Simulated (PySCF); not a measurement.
## Ionisation energy of No⁶⁷⁺ by level of theory

No⁶⁷⁺ [Ar] 3d10 4s2 4p5 (2P) → No⁶⁸⁺ [Ar] 3d10 4s2 4p4 (3P), as a difference of total energies. Computed with PySCF 2.14 in an uncontracted even-tempered set (17 s from 11 bohr⁻², ratio 2.5; 14 p from 15 bohr⁻², ratio 2.5; 7 d from 26 bohr⁻², ratio 2.5; 4 f from 72 bohr⁻², ratio 2.7; 4 g from 110 bohr⁻², ratio 2.7), with the spin-free X2C one-electron Hamiltonian (Gaussian nucleus). Correlated levels: outer shells: [Ne] frozen; virtual orbitals above 40 to 60 times the deepest correlated orbital energy dropped. The calculations carry no spin-orbit coupling.

```tsv
method	ionisation energy (eV)
UHF	5084.4
LDA	5087.6
PBE	5086.8
PBE0	5086.7
r2SCAN	5086.8
BLYP	5087.0
TPSS	5086.6
MP2 (outer shells)	5086.2
SCS-MP2 (outer shells)	5086.0
```

Spin-orbit coupling is strong in these open shells (close to jj coupling). The scalar numbers leave it out and a first-order estimate fails, so it can dominate the gap to the real levels.

Breit and QED terms and the two-electron picture change are absent.

For comparison: 4930 ± 40 eV (theoretical estimate listed by NIST; NIST Atomic Spectra Database, ionization energies).
